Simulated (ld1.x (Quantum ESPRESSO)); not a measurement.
## Transferability test, TM potential for americium (Am)

```
Element                 : Am (Z = 95)
Generator               : ld1.x (Quantum ESPRESSO) 7.5
Type                    : norm-conserving Troullier–Martins (Kleinman–Bylander form)
Functional              : PBE
Relativity              : fully relativistic
Frozen core             : [Xe] 4f14 5d10
Valence charge          : 17
Reference configuration : 5f7 6s2 6p6 6d0 7s2 7p0
Partial waves           : 6s (bound): rc 2.35 bohr; 6d (bound, empty): rc 3.90 bohr; 5f (bound): rc 1.50 bohr; 6p (bound): rc 2.05 bohr
Local potential         : the p channel
Core correction         : a·sin(br)/r model core inside 1.15 bohr
```

Open shells are filled in proportion to 2j + 1 (rel_dist='average').

Occupied shells without a wave of their own: 7s. They enter only through the test configuration that unscreens the potential, and ld1.x also counts them in the model core charge.

Energies are relative to the spin-unpolarised reference configuration 5f7 6s2 6p6 6d0 7s2 7p0; without spin polarisation the order of configurations can differ from experiment. Not all tests gave a result: 2 of 7 tests not solved or not reliable. Left out of the table: 5f7 6s2 6p6 6d0 7s0 7p2 (solver errors, printed error -10.1 eV); 5f7 6s2 6p6 6d1 7s0 7p0 (solver errors, printed error -1.8 eV). The p channel is local and has no spin–orbit splitting in the pseudo-atom.

ld1.x takes every shell without a wave as core, so the model core holds the 7s electrons as well and exchange and correlation see them twice. This cancels in the reference configuration, but the file is broken for other ones, and its errors say nothing about a proper core correction.

| valence configuration | charge | ΔE all-electron (eV) | error AE − PS (meV) |
| --- | --- | --- | --- |
| 5f7 6s2 6p6 6d0 7s1 7p0 | +1 | 6.413 | -965 |
| 5f7 6s2 6p6 6d0 7s0 7p0 | +2 | 18.300 | -2653 |
| 5f6 6s2 6p6 6d0 7s0 7p0 | +3 | 40.740 | -4064 |
| 5f6 6s2 6p6 6d0 7s2 7p0 | +1 | 7.728 | +40 |
| 5f8 6s2 6p6 6d0 7s0 7p0 | +1 | 8.163 | -1483 |

These tests converged, but a pseudo level misses the all-electron one widely, so the file describes the atom poorly there or has found another state: 5f7 6s2 6p6 6d0 7s1 7p0: 6p by 7.1 eV; 5f7 6s2 6p6 6d0 7s0 7p0: 6p by 6.6 eV; 5f6 6s2 6p6 6d0 7s0 7p0: 6p by 6.9 eV (a node warning on the way); 5f6 6s2 6p6 6d0 7s2 7p0: 6p by 8.1 eV; 5f8 6s2 6p6 6d0 7s0 7p0: 6p by 6.5 eV.

An occupied level of the Bessel-basis test differs from the generator's by 0.84 Ry, so cutoffs and ghosts were not judged. The potential misses its own reference levels by up to 7.7 eV, so it is not fit for use.

Timing: the run behind this took 4.2 s of wall time on one thread (processor not recorded).
